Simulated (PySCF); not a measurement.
CHO3 (SMILES O=C([O-])O), charge -1, singlet, at a GFN2-xTB geometry; DF-MP2/cc-pVDZ run with PySCF.

This input is right and runs as meant.

Here is a job for PySCF.
```python
from pyscf import gto, scf, mp

mol = gto.M(
    atom='''
O     1.138474   -0.585984    0.066695
C    -0.172376    0.044783   -0.011057
O    -0.127316    1.272809    0.018877
O    -1.102426   -0.738584   -0.093072
H     1.764399    0.145372    0.126345
''',
    basis='cc-pvdz',
    charge=-1,
    spin=0,
    verbose=3,
)

mf = scf.RHF(mol)
mf = mf.density_fit(auxbasis='def2-universal-jkfit')
mf.kernel()

pt = mp.MP2(mf, frozen=4)
pt.kernel()
print('E(MP2) = %.10f' % pt.e_tot)
```

It converges to -263.77489 Eh.

Edit:
```diff
-pt = mp.MP2(mf, frozen=4)
+pt = mp.MP2(mf)
 pt.kernel()
+pt.frozen = 4
 print('E(MP2) = %.10f' % pt.e_tot)
```

Task: What happens when this is run?

Result: frozen was set behind kernel(). The run ends without an error, but with the wrong result: -263.78390 Eh against -263.77489 Eh for the correct input (-5.65 kcal/mol). Signs: MP2 correlation energy -0.6834 Eh in place of -0.6744 Eh.

Edit:
```diff
-pt = mp.MP2(mf, frozen=4)
+pt = mp.MP2(mf, frozen=[1, 2, 3, 4])
 pt.kernel()
```

Task: What does the program do after this edit?

Result: The frozen orbitals were listed from 1, but PySCF counts from 0. The run ends without an error, but with the wrong result: -263.71966 Eh against -263.77489 Eh for the correct input (34.66 kcal/mol). Signs: MP2 correlation energy -0.6192 Eh in place of -0.6744 Eh.

Edit:
```diff
-pt = mp.MP2(mf, frozen=4)
-pt.kernel()
+pt = mp.MP2(mf)
+pt.kernel(4)
 print('E(MP2) = %.10f' % pt.e_tot)
```

Task: What happens when this is run?

Result: The core count was passed to kernel() in place of the constructor. The run ends without an error, but with the wrong result: -263.78390 Eh against -263.77489 Eh for the correct input (-5.65 kcal/mol). Signs: MP2 correlation energy -0.6834 Eh in place of -0.6744 Eh.

Edit:
```diff
-pt = mp.MP2(mf, frozen=4)
+pt = mf.MP2(frozen=4)
 pt.kernel()
```

Task: Predict the outcome of the edited job.

Result: frozen was passed through mf.MP2(...) on a density-fitted mean field. The run ends without an error, but with the wrong result: -263.78390 Eh against -263.77489 Eh for the correct input (-5.65 kcal/mol). Signs: MP2 correlation energy -0.6834 Eh in place of -0.6744 Eh.
